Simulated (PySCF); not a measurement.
Wall times of GIAO shielding runs at PBE0/pcSseg-1 with PySCF (density fitting, gas phase, population analyses included), each on 1 thread of an Arm Neoverse V1, shared host:

| SMILES | atoms | basis functions | SCF cycles | wall time (s) |
| --- | --- | --- | --- | --- |
| [CH2-]C#N | 5 | 61 | 13 | 2.4 |
| C[Si](Cl)(Cl)Cl | 8 | 128 | 12 | 11 |
| C1=C[C@@H]2C[C@@H]2C1 | 14 | 142 | 14 | 13 |
| C#CC1CCC1 | 14 | 142 | 14 | 14 |
| C1C[C@@H]2C[C@@H]2C1 | 16 | 152 | 12 | 18 |
| C1C[C@@H]2C[C@@H]2C1 | 16 | 152 | 12 | 18 |
| F[C@@H]1C[SiH2]C[SiH2]1 | 15 | 161 | 12 | 23 |
| Cc1cccc2nn[nH]c12 | 17 | 205 | 14 | 40 |
| C=CCN(NC)C(C)C | 25 | 233 | 13 | 48 |

Question: How does the time grow with the number of basis functions N?

Answer: A log–log fit gives t ∝ N^2.3 over this range; fixed costs weigh on the small cases, and a shared host adds scatter.

Question: Estimate size and time for `Cc1nnn2ccccc12`, `C=C/C=C\CC`, `C1[C@H]2C[C@H]3[C@@H]1[C@@H]23`, `CCN1CCCN1CC`.

Answer: Cc1nnn2ccccc12: 205 functions, 47 s measured (the fit gives 36 s); C=C/C=C\CC: 152 functions, 20 s measured (the fit gives 18 s); C1[C@H]2C[C@H]3[C@@H]1[C@@H]23: 142 functions, 12 s measured (the fit gives 15 s); CCN1CCCN1CC: 233 functions, 60 s measured (the fit gives 48 s).
